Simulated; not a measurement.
Reactions of C$_{3}$H$_{9}$ClSi (`C[SiH](C)CCl`).

Calculated with an electronic-structure code (gas phase, PBE0-D4/def2-TZVP geometries, no zero-point term in ΔE). CCSD(T)/CBS adds triple-zeta CCSD(T) − MP2 to the extrapolated MP2 energy (def2 sets, frozen cores). This one scheme is used for every species. DFT in def2-TZVPP. def2 core potentials past Kr. For Ge, Hf, In outer-core shells are correlated without core-valence functions, which leaves a few kJ/mol of doubt a bond. Scalar relativity is left out up to krypton. One conformer a species, not always the lowest. Close contacts that the SMILES don't draw, and that count in the energies: In···Cl 2.94 Å in `ClC[CH2][InH2]`.

| reaction | CCSD(T)/CBS(def2) (kJ/mol) |
| --- | --- |
| `C[SiH](C)CCl` + `BN` → `BN[SiH](C)C` + `CCl` | -50 |
| `C[SiH](C)CCl` + `C=CC(=C)CF` → `C[SiH](F)CCl` + `C=CC(=C)CC` | -185 |
| `C[SiH](C)CCl` + `CNC` → `CN(C)[SiH](C)C` + `CCl` | -52 |
| `C[SiH](C)CCl` + `N[SiH2]OP` → `C[SiH](C)OP` + `N[SiH2]CCl` | ? |
| `C[SiH](C)CCl` + `O[SiH3]` → `C[SiH](C)O[SiH3]` + `CCl` | -121 |
| `C[SiH](C)CCl` + `Cl[SiH2][NH][GeH3]` → `C[SiH](C)[N]([GeH3])[SiH2]Cl` + `CCl` | ? |
| `C[SiH](C)CCl` + `[CH3][InH2]` → `ClC[CH2][InH2]` + `C[SiH2]C` | 20 |
| `C[SiH](C)CCl` + `CO[SiH3]` → `[SiH3]OCCCl` + `C[SiH2]C` | 21 |
| `C[SiH](C)CCl` + `[F][Hf]([F])([F])[Cl]` → `C[SiH](Cl)CCl` + `[CH3][Hf]([F])([F])[F]` | ? |

(1) Fill in the missing values. (An estimate is asked.)

Largest T1 diagnostic: 0.016, for `[CH3][Hf]([F])([F])[F]`.

Results:

(1) Computed: `C[SiH](C)CCl` + `N[SiH2]OP` → `C[SiH](C)OP` + `N[SiH2]CCl`: +9.9 kJ/mol; `C[SiH](C)CCl` + `Cl[SiH2][NH][GeH3]` → `C[SiH](C)[N]([GeH3])[SiH2]Cl` + `CCl`: -74.1 kJ/mol; `C[SiH](C)CCl` + `[F][Hf]([F])([F])[Cl]` → `C[SiH](Cl)CCl` + `[CH3][Hf]([F])([F])[F]`: +87.7 kJ/mol.

Wall times of runs on species here (5 to 19 atoms): PBE0-D4/def2-TZVPP single point (24 runs), 0.65 to 15 s each on 2 to 4 threads, plus one NVIDIA H100 GPU for 4 of the runs; PBE0-D4/def2-TZVP vibrational analysis (15 runs), 9 s to 3.4 min each on 2 to 4 threads, plus one NVIDIA H100 GPU for one of the runs. They ran on various AMD EPYC, Arm Neoverse and Intel Xeon processors (where recorded). Some hosts and some GPUs were shared with other jobs. The program was a development build.
